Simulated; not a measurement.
Ac+, configuration [Rn] 7s2.

All-electron calculation, Dirac Kohn-Sham, PBE, spin-unpolarised, spherical densities, point nucleus. Program: a radial shooting solver on a logarithmic mesh with Libxc functionals.

Energy parts (hartree):
total: -25785.8948
kinetic: 31103.4256
electron-nucleus: -66103.6099
Hartree: 9664.6345
exchange-correlation: -450.3450

Orbitals (lengths in bohr, moments of r in powers of bohr; r(90%) holds 90 % of the orbital's charge):
| orbital | occ. | eigenvalue (hartree) | <1/r> | r(90%) |
|---|---|---|---|---|
| 1s1/2 | 2 | -3928.436 | 116.1 | 0.0264 |
| 2s1/2 | 2 | -724.6246 | 29.12 | 0.0938 |
| 2p1/2 | 2 | -697.8124 | 29.01 | 0.0815 |
| 2p3/2 | 4 | -578.3246 | 21.93 | 0.0945 |
| 3s1/2 | 2 | -180.8467 | 10.62 | 0.228 |
| 3p1/2 | 2 | -168.7117 | 10.52 | 0.220 |
| 3p3/2 | 4 | -141.4261 | 8.649 | 0.244 |
| 3d3/2 | 4 | -122.0472 | 8.552 | 0.219 |
| 3d5/2 | 6 | -116.4215 | 8.163 | 0.226 |
| 4s1/2 | 2 | -45.12089 | 4.541 | 0.484 |
| 4p1/2 | 2 | -39.71817 | 4.427 | 0.488 |
| 4p3/2 | 4 | -32.72897 | 3.785 | 0.538 |
| 4d3/2 | 4 | -24.07618 | 3.600 | 0.551 |
| 4d5/2 | 6 | -22.78128 | 3.464 | 0.566 |
| 4f5/2 | 6 | -11.44380 | 3.180 | 0.587 |
| 4f7/2 | 8 | -11.11767 | 3.129 | 0.595 |
| 5s1/2 | 2 | -9.87348 | 1.982 | 1.01 |
| 5p1/2 | 2 | -7.84332 | 1.868 | 1.07 |
| 5p3/2 | 4 | -6.27625 | 1.633 | 1.18 |
| 5d3/2 | 4 | -3.32477 | 1.402 | 1.38 |
| 5d5/2 | 6 | -3.09803 | 1.353 | 1.43 |
| 6s1/2 | 2 | -1.74188 | 0.8272 | 2.27 |
| 6p1/2 | 2 | -1.17727 | 0.7277 | 2.58 |
| 6p3/2 | 4 | -0.92637 | 0.6347 | 2.92 |
| 7s1/2 | 2 | -0.34023 | 0.3196 | 5.62 |

The highest occupied level is 7s1/2 at -9.258 eV. For comparison, the ionisation energy in NIST's Atomic Spectra Database is 11.75 eV (semi-empirical). In exact Kohn-Sham theory the highest level is minus the ionisation energy, but local and semilocal functionals leave it too shallow, through self-interaction and a potential that decays too fast; potentials with the right tail come closer. Summed over all electrons, <r^2> = 87.74 bohr^2, which gives a Langevin (diamagnetic) susceptibility term of -69.5 x 10^-6 cm^3/mol.

Time and hardware: the run behind this took 0.22 s of wall time on one thread (processor not recorded).
